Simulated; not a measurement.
F2+, 7 electrons, occupied as [He] 2s2 2p3 (the NIST ground configuration). Calculated with a radial shooting solver on a logarithmic mesh with Libxc functionals: Dirac Kohn-Sham, PBE, spin-unpolarised, spherical densities, point nucleus; open shells are shared between the two j in proportion to 2j + 1.

X-ray form factor f0, the Fourier transform of the density (f0(0) = 7):

sin(theta)/lambda (1/angstrom)  f0 (electrons)
0.05                                     6.907
0.1                                      6.639
0.15                                     6.229
0.2                                      5.725
0.25                                     5.173
0.3                                      4.618
0.4                                      3.617
0.5                                      2.849
0.6                                      2.317
0.8                                      1.741
1                                        1.484
1.25                                     1.292
1.5                                      1.126
2                                        0.816

Timing: the run behind this took 0.05 s on one thread (processor not recorded).
